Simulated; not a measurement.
Eight cases of atomisation energy with Al to Br (electronic energies, kJ/mol), geometries: B3LYP-D3(BJ)/def2-TZVP. Functionals by the program in def2-TZVPD; columns hold the difference against the high level (AFQMC by cisd_afqmc): A = CCSD(T)/CBS(cc-pV(Q+d)Z,cc-pV(5+d)Z) + [CCSDT(Q) - CCSD(T)]/cc-pV(T+d)Z + core + X2C; B = CCSD(T)/CBS(cc-pV(T+d)Z,cc-pV(Q+d)Z) + [CCSDT(Q) - CCSD(T)]/cc-pV(D+d)Z + core + X2C; C = CCSD(T)/CBS(cc-pVTZ,cc-pVQZ) + [CCSDT(Q) - CCSD(T)]/cc-pVDZ; D = CCSD(T)/CBS(def2-TZVPP,def2-QZVPP) + [CCSDT(Q) - CCSD(T)]/def2-TZVPP + [CCSDTQ - CCSDT(Q)]/def2-SVP. The cases were drawn at random from those of this class that have a high level and all functionals, leaving out states under which another spin lies or may lie. Left out are anions, K, Ca, elements past Kr, ionisation of Li, Na and Mg, pi-pi* triplets of linear molecules and other triplets made from a closed-shell parent. Runs that doubt their state, and full CI more than 15 mEh from coupled cluster, are set aside; a case stays where another high level and all functionals remain. AFQMC serves as high level only in triple zeta or larger, with a steady walk, a bar under 0.8 kcal/mol and agreement with other high levels or trials where they ran; where none ran, an unstable determinant or (outside 3d species) a high T1 diagnostic also bars it, so strongly correlated cases are thinned. No case was kept or dropped by the size of a functional's miss. Each difference is the functional minus the high level; affinities count positive where energy is released, gaps as the second state minus the first. UHF or UKS for unpaired electrons; spin-orbit terms are left out. Cores are frozen in correlated methods (noble-gas shells, and filled d and f shells in the p block). Rows without X2C or -DK are non-relativistic. CBS(X,Y): correlation extrapolated as X^-3, Hartree-Fock from the larger set (Q,5: extrapolated as (X+1)exp(-9√X)). A bracket is a step between two methods taken in the basis named. The functionals are non-relativistic, so their misses hold any scalar relativity. Double hybrids freeze cores in their MP2 part. 'core' is core correlation in cc-pwCVTZ (1s frozen past Ne), 'X2C' scalar relativity in cc-pVTZ-DK, both at CCSD(T). For partners of very few electrons the exact lower level stands in for a higher one. The restricted determinant of Be ([Be], singlet) is unstable towards broken spin symmetry in at least one set run.

| case | level | value |
|---|---|---|
| BN2H4Cl (SMILES NB(N)Cl) | B | 3016.9 |
| CH5AlS (SMILES C[S][AlH2]) | B | 2526.2 |
| H4BGeO (SMILES O[BH][GeH2], doublet) | C | 2212.9 |
| BeSiH4 (SMILES [BeH][SiH3]) | D | 1504.1 |
| GaOFH4 (SMILES O.[F][GaH2]) | C | 2107.8 |
| CH5GeN (SMILES [CH3][Ge][NH2]) | C | 2709.5 |
| H5BSiO (SMILES O(B)[SiH3]) | B | 2786.2 |
| CH5Al (SMILES [CH3][AlH2]) | A | 2167.4 |

### Question
Predict the difference of PBE, B2PLYP, CAM-B3LYP for each case and sum up.

### Answer

```json
[
 {"case": "BN2H4Cl (SMILES NB(N)Cl)", "PBE": "66.0", "B2PLYP": "-32.9", "CAM-B3LYP": "14.1"},
 {"case": "CH5AlS (SMILES C[S][AlH2])", "PBE": "-14.7", "B2PLYP": "-52.6", "CAM-B3LYP": "-22.6"},
 {"case": "H4BGeO (SMILES O[BH][GeH2], doublet)", "PBE": "29.4", "B2PLYP": "-27.5", "CAM-B3LYP": "12.2"},
 {"case": "BeSiH4 (SMILES [BeH][SiH3])", "PBE": "-24.9", "B2PLYP": "-19.1", "CAM-B3LYP": "16.6"},
 {"case": "GaOFH4 (SMILES O.[F][GaH2])", "PBE": "-36.8", "B2PLYP": "-62.6", "CAM-B3LYP": "-29.7"},
 {"case": "CH5GeN (SMILES [CH3][Ge][NH2])", "PBE": "41.7", "B2PLYP": "-32.2", "CAM-B3LYP": "7.7"},
 {"case": "H5BSiO (SMILES O(B)[SiH3])", "PBE": "-31.6", "B2PLYP": "-34.2", "CAM-B3LYP": "8.2"},
 {"case": "CH5Al (SMILES [CH3][AlH2])", "PBE": "-21.3", "B2PLYP": "-31.3", "CAM-B3LYP": "3.1"}
]
```
PBE: mean +1.0, mean absolute 33.3, median absolute 30.5, largest +66.0; B2PLYP: mean -36.5, mean absolute 36.5, median absolute 32.5, largest -62.6; CAM-B3LYP: mean +1.2, mean absolute 14.3, median absolute 13.1, largest -29.7 kJ/mol. PBE lies above in 3 and below in 5 of the eight.
